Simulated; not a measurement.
A barrier at the coupled-cluster level

Start structure (CH8OSi2, closed shell), relaxed at PBE0-D4/def2-TZVP:

| atom | x (Å) | y (Å) | z (Å) |
| --- | --- | --- | --- |
| Si1 | -0.2442 | 0.6073 | 0.0013 |
| O2 | 0.0271 | 1.3996 | 1.4309 |
| C3 | 1.3136 | 0.4454 | -1.0186 |
| H4 | 1.7130 | 1.4278 | -1.2860 |
| H5 | -1.2508 | 1.3546 | -0.8145 |
| Si6 | -1.1078 | -1.4876 | 0.5919 |
| H7 | 0.2495 | 2.3306 | 1.3879 |
| H8 | 1.1048 | -0.0929 | -1.9476 |
| H9 | 2.0867 | -0.1012 | -0.4737 |
| H10 | -2.3630 | -1.3573 | 1.3795 |
| H11 | -0.1200 | -2.2619 | 1.3931 |
| H12 | -1.4089 | -2.2644 | -0.6440 |

The step: CH₈OSi₂ ([CH3][SiH]([OH])[SiH3]) → CH₆Si₂ ([CH2][SiH][SiH3]) + H₂O; bonds formed: O2–H4; bonds broken: Si1–O2, C3–H4. Basis: def2-TZVPP and def2-QZVPP; cores frozen in the correlated methods. Extrapolation: Hartree–Fock as exp(−7.88 √X), correlation as X^−2.97. Energies below are by CCSD(T) at an estimated basis limit (MP2 extrapolated from triple and quadruple zeta, plus CCSD(T) − MP2 in triple zeta).

What are the electronic barrier and the energy of the step, from the start structure to the end structure? (An estimate is asked for; the value comes from the calculation.)

Computed: Barrier 72.69 kcal/mol; step energy 67.40 kcal/mol (uphill); reverse barrier, their difference, 5.29 kcal/mol. Barrier and step energy count from the start structure, the reverse barrier from the end structure.

The saddle point: One imaginary mode of 459i cm⁻¹.
```
  pair  start (Å)  saddle (Å)  end (Å)
 O2–H4       3.20        1.06     0.97
Si1–O2       1.66        1.95     2.55
 C3–H4       1.09        1.86     2.83
```

Zero-point energy (harmonic, PBE0-D4): ZPE is 52.76 kcal/mol at the start and 50.27 kcal/mol at the saddle, so the barrier goes from 72.69 to 70.20 kcal/mol.

First-order rate constant out of the start structure at 698 K by transition-state theory, with harmonic vibrational free energies alone and no tunnelling: ΔA‡ = 71.87 kcal/mol, so k = (kB T/h) exp(−ΔA‡/kB T) ≈ 10^-9 s⁻¹ (an order of magnitude at best: rotation, the number of equivalent paths and anharmonicity are left out).

No T1 diagnostic of these runs exceeds 0.015.

Labels in which every atom is bracketed show which atoms are joined, not bond orders.

For scale, one of the runs: CCSD(T)/def2-TZVPP, 258 basis functions, launched by `dft run in.yaml --threads 4 --pin off --events-out ev --progress --plain --max-ram 9574MiB`. Time: 120 s of wall clock on 4 CPU threads of an Arm Neoverse V2; the host was shared. Peak host memory: 5.6 GiB.
